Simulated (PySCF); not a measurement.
Ga(H)(OH)2(OH2) (GaH₅O₃), SMILES O.[OH][GaH][OH] (of its parts, which are bonded in the computed structure), neutral, multiplicity 1. Atoms are numbered in the order given.

```xyz
9

Ga     0.3134     0.3583     0.0000
H      1.7570     0.9435     0.0000
O     -0.7182     0.2541     1.4907
H     -0.4372     0.7704     2.2513
O     -0.7182     0.2541    -1.4907
H     -0.4372     0.7704    -2.2513
O      0.2075    -1.7587     0.0000
H     -0.3829    -1.7947    -0.7754
H     -0.3829    -1.7947     0.7754
```

The structure is a stationary point at ωB97X-D3(BJ)/def2-SVP. The values are those of a single conformer.

These are PBE/pcSseg-1 run with PySCF values and carry that method's errors.

GIAO shieldings, no solvent; atoms alike by connectivity are averaged. δ = σ(ref) − σ: ¹H against TMS (σ = 31.49 ppm); ¹⁷O against H2O (σ = 334.3 ppm), references at their B3LYP-D3(BJ)/def2-TZVP geometries, non-relativistic.

Question: Estimate the chemical shifts. (An estimate is asked for; the answer gives what the named calculation found.)

Answer: 
```
nucleus   atoms  count  δ (ppm)
-------  ------  -----  -------
¹H           H2      1     5.63
¹H       H8, H9      2     3.60
¹H       H4, H6      2     1.73
¹⁷O          O7      1     77.8
¹⁷O      O3, O5      2     61.5
```
